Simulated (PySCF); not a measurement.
This PySCF input asks for the NMR shieldings of `B(C#CC#C)CB(F)Br`, C5H4B2BrF; the geometry comes from GFN2-xTB.

```python
import basis_set_exchange as bse
import numpy as np
from pyscf import gto, dft
from pyscf.prop import nmr

atoms = """
C     3.990275   -1.125661   -1.120526
C     2.940325   -0.569223   -0.911626
C     1.763086    0.055212   -0.674130
C     0.705641    0.624201   -0.464534
B    -0.604732    1.280581   -0.205169
C    -1.631168    0.579679    0.797201
B    -2.419077   -0.488899   -0.035369
F    -3.538533   -0.179794   -0.660634
Br   -1.811913   -2.255045   -0.283611
H     4.901467   -1.611718   -1.302523
H    -0.901295    2.265417   -0.765573
H    -2.315497    1.321702    1.208533
H    -1.082969    0.104035    1.611684
"""
names = dict.fromkeys(["C", "B", "F", "Br", "H"], "pcSseg-1")
basis = {el: gto.basis.parse(bse.get_basis(n, elements=[el], fmt="nwchem")) for el, n in names.items()}
mol = gto.M(atom=atoms, basis=basis, charge=0, verbose=0)
mf = dft.RKS(mol, xc="PBE0")
mf.grids.level = 2
mf.grids.alignment = dft.numint.BLKSIZE   # the property module wants whole blocks of grid points
mf.conv_tol = 1e-9
mf.kernel()

calc = nmr.RKS(mf)   # GIAO
C = mf.mo_coeff
Co = C[:, mf.mo_occ > 0]
resp = mf.gen_response(singlet=True, hermi=2)
def vind(x):   # induced exchange potential for any number of trial vectors
    d = np.einsum("pi,xij,qj->xpq", C, 2 * x.reshape(-1, C.shape[1], Co.shape[1]), Co, optimize=True)
    return np.einsum("xpq,pi,qj->xij", resp(d - d.transpose(0, 2, 1)), C, Co, optimize=True).ravel()
mo1, _ = nmr.rhf.solve_mo1(calc, with_cphf=vind)
sigma = calc.kernel(mo1)
for i, s in enumerate(sigma):   # ppm
    w = np.linalg.eigvalsh((s + s.T) / 2)
    print("%2d %-2s iso %8.1f  s11 %8.1f  s22 %8.1f  s33 %8.1f" % (i, mol.atom_pure_symbol(i), w.mean(), *w))
```

Task: What does it print?

Result: 
```
 0 C  iso     83.6  s11     19.6  s22     43.9  s33    187.2
 1 C  iso    114.8  s11     21.9  s22     26.3  s33    296.3
 2 C  iso     47.7  s11      5.1  s22     24.0  s33    114.1
 3 C  iso     96.4  s11    -18.9  s22     -4.9  s33    313.0
 4 B  iso     33.9  s11    -37.7  s22     11.1  s33    128.4
 5 C  iso    141.9  s11     75.3  s22    156.0  s33    194.6
 6 B  iso     52.2  s11     10.2  s22     71.6  s33     74.9
 7 F  iso    163.3  s11      2.5  s22    102.5  s33    384.9
 8 Br iso   2236.7  s11   1644.3  s22   2397.1  s33   2668.7
 9 H  iso     28.3  s11     24.8  s22     25.0  s33     35.1
10 H  iso     25.0  s11     22.0  s22     25.6  s33     27.4
11 H  iso     28.8  s11     26.2  s22     26.6  s33     33.7
12 H  iso     29.1  s11     27.0  s22     27.6  s33     32.6
```

These numbers come from an equivalent density-fitted implementation of the same equations, which agrees with the script to about 0.01 ppm for H and up to a few tenths of a ppm for heavy atoms, so last digits may differ.

Relativistic effects, spin–orbit coupling among them, are left out; they matter for Br and for the light atoms bonded to it.

Size and cost of the density-fitted run: 197 basis functions, 68 s wall time on 1 thread of an Arm Neoverse N1, shared host; peak memory 0.99 GiB.
